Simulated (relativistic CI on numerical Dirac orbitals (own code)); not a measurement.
**Line list: Electric-dipole lines, Th LVII**

Computed by Dirac-Coulomb-Breit CI, orbitals from a KLI potential per configuration, model QED (radiative potential, 1s self-energy scaled to tabulated hydrogen-like ionisation energies), unscaled Slater integrals (own radial code, finite nucleus).

CI space (outside the closed core [Ar] 3d10): 4s2 4p4, 4s 4p5, 4s2 4p3 4d, 4p6, 4s2 4p3 4f, 4s 4p4 4d, 4s 4p4 4f, 4s2 4p2 4d 4f, 4p5 4d, 4s 4p3 4d2, 4p5 4f, 4s 4p3 4f2, 4p4 4d 4f, 4s2 4p3 5s, 4s2 4p2 4f 5s, 4s2 4p3 5p, 4p5 5s, 4s 4p3 4d 5s, 4s2 4p3 5d, 4s 4p4 5s, 4s2 4p3 5f, 4s 4p4 5p, 4s2 4p3 5g, 4p4 4f 5s, 4s 4p4 5d, 4s 4p4 5f, 4s2 4p3 6s, 4s2 4p2 4d2, 4s2 4p 4d3, 4s2 4p 4d2 4f, 4s 4p2 4d3, 4s 4p2 4d2 4f, 4s2 4p 4d2 5s, 4s2 4p2 4f2, 4s2 4p 4d 4f2, 4s2 4p 4f3, 4s 4p2 4d 4f2, 4s 4p2 4f3, 4s2 4p 4f2 5s, 4s2 4p2 5s2, 4s2 4p 4d 5s2, 4s2 4p 4f 5s2, 4s 4p2 4d 5s2, 4s 4p2 4f 5s2. Double excitations out of closed p, d and f shells are left out; levels of such configurations are missing from the list, as are those of other unlisted configurations, and high levels can miss mixing partners. These lack a partner that the ground configuration has and come out too high: 4s2 4p3 5p, 4s2 4p3 5d, 4s 4p4 5s, 4s2 4p3 5f, 4s 4p4 5p.

| λ vac (nm) | Lower | Upper | A (s⁻¹) | log gf | S velocity/length |
| --- | --- | --- | --- | --- | --- |
| 2.3897 | 4s2 4p3 4d 3D°_2 [3] | 4s2 4p2 4d2 3D_1 [87] | 5.61e+12 | 0.16 | 0.99 |
| 2.4136 | 4s2 4p3 4d 3F°_3 [6] | 4s2 4p2 4d2 3F_3 [89] | 9.63e+12 | 0.77 | 1.00 |
| 2.4149 | 4s2 4p3 4d 3F°_3 [6] | 4s2 4p2 4d2 3D_2 [88] | 6.39e+12 | 0.45 | 0.98 |
| 2.4193 | 4s2 4p3 4d 3D°_2 [3] | 4s2 4p2 4d2 3F_2 [83] | 3.91e+12 | 0.23 | 0.99 |
| 2.4213 | 4s2 4p3 4d 3F°_4 [8] | 4s2 4p2 4d2 3D_3 [123] | 7.40e+12 | 0.66 | 0.98 |
| 2.4353 | 4s2 4p2 4d2 1G_4 [24] | 4s2 4p 4d3 3H°_4 [328] | 6.63e+12 | 0.72 | 0.93 |
| 2.4390 | 4s2 4p4 3P_2 [1] | 4s2 4p3 4d 3S°_1 [29] | 8.06e+12 | 0.33 | 1.00 |
| 2.4431 | 4s2 4p3 4d 3F°_4 [8] | 4s2 4p2 4d2 3F_4 [119] | 7.10e+12 | 0.76 | 1.00 |
| 2.4495 | 4s2 4p4 3P_2 [1] | 4s2 4p3 4d 3P°_2 [28] | 7.00e+12 | 0.50 | 1.01 |
| 2.4504 | 4s2 4p3 4d 3F°_4 [8] | 4s2 4p2 4d2 3G_5 [117] | 5.78e+12 | 0.76 | 1.02 |
| 2.4520 | 4s2 4p4 1S_0 [2] | 4s2 4p3 4d 3D°_1 [31] | 6.89e+12 | 0.27 | 1.01 |
| 2.4529 | 4s2 4p3 4d 3D°_2 [10] | 4s2 4p2 4d2 1F_3 [122] | 5.61e+12 | 0.55 | 1.01 |
| 2.4597 | 4s2 4p4 3P_2 [1] | 4s2 4p3 4d 3D°_3 [27] | 5.96e+12 | 0.58 | 1.02 |
| 2.4755 | 4s2 4p3 4d 3D°_3 [11] | 4s2 4p2 4d2 3F_3 [129] | 3.61e+12 | 0.37 | 1.00 |
| 2.4881 | 4s2 4p3 4f 3G_5 [39] | 4s2 4p2 4d 4f 3H°_6 [377] | 4.59e+12 | 0.74 | 0.96 |
| 2.4895 | 4s2 4p4 1D_2 [9] | 4s2 4p3 4d 1F°_3 [115] | 4.61e+12 | 0.48 | 1.01 |
| 2.5071 | 4s2 4p3 4d 3D°_3 [27] | 4s2 4p2 4d2 3G_4 [317] | 4.88e+12 | 0.62 | 1.00 |
| 2.5099 | 4s2 4p3 4d 3D°_3 [11] | 4s2 4p2 4d2 3F_4 [125] | 3.35e+12 | 0.45 | 1.00 |
| 2.5445 | 4s2 4p3 4d 3D°_2 [3] | 4s2 4p2 4d2 3G_3 [73] | 2.07e+12 | 0.15 | 1.01 |
| 2.5545 | 4s2 4p3 4d 3F°_3 [6] | 4s2 4p2 4d2 3H_4 [75] | 1.79e+12 | 0.20 | 1.01 |
| 2.8132 | 4s2 4p3 4d 3D°_2 [3] | 4s 4p4 4d 3G_3 [62] | 1.53e+12 | 0.10 | 1.00 |
| 2.8490 | 4s2 4p3 4d 3F°_3 [6] | 4s 4p4 4d 3G_3 [62] | 2.14e+12 | 0.26 | 0.97 |
| 2.8520 | 4s2 4p2 4d2 3F_2 [14] | 4s 4p3 4d2 3G°_3 [198] | 4.22e+12 | 0.56 | 0.94 |
| 2.9775 | 4s2 4p4 3P_2 [1] | 4s 4p5 3P°_2 [13] | 1.52e+12 | 0.01 | 1.00 |
| 3.8457 | 4s2 4p3 4d 3G°_4 [21] | 4s2 4p3 4f 1H_5 [149] | 1.55e+12 | 0.58 | 1.00 |
| 3.9942 | 4s2 4p3 4d 3F°_3 [6] | 4s2 4p3 4f 3G_4 [34] | 8.63e+11 | 0.27 | 1.01 |
| 4.1756 | 4s 4p5 3P°_2 [13] | 4s 4p4 4d 3D_3 [80] | 1.34e+12 | 0.39 | 1.00 |
| 4.2288 | 4s2 4p4 1D_2 [9] | 4s2 4p3 4d 1F°_3 [50] | 1.57e+12 | 0.47 | 1.02 |
| 4.2869 | 4s2 4p4 3P_2 [1] | 4s2 4p3 4d 3D°_3 [11] | 1.22e+12 | 0.37 | 1.03 |
| 4.4343 | 4s2 4p3 4d 3D°_3 [11] | 4s2 4p2 4d2 3F_4 [51] | 1.33e+12 | 0.55 | 1.00 |

Terms are leading LS components. Brackets give the number of a level in order of energy, since labels repeat. The list gives strong lines, with weight on those to low levels, among the lowest 400 of 11239 levels, so that lines to higher ones, which can be the strongest, are missing. Levels whose partners in the same complex of configurations lie outside the list can be far off, and so can their lines. Rates are taken at the computed energies, electric ones in the length gauge. A velocity-to-length ratio far from 1 marks an uncertain rate.

At this charge energies of transitions that change n are usually good to better than 1 %, and those within a shell (Δn = 0) to a few per cent.

(1) From the table, what is the radiative lifetime of 4s 4p4 4d 3G_3?

## Answers

(1) The listed rates from this level add up to about 3.67e+12 s⁻¹, 97 % of its decay; with all channels τ = 2.64e-13 s.

LS names give the leading component of a level, which can be under half, so a name can repeat, a term be missing and a line seem to break the LS rules.

Timing: the calculation behind this took 37 s of wall time on one thread of Intel Xeon Platinum 8259CL (Skylake/Cascade Lake). The host was shared with other jobs.
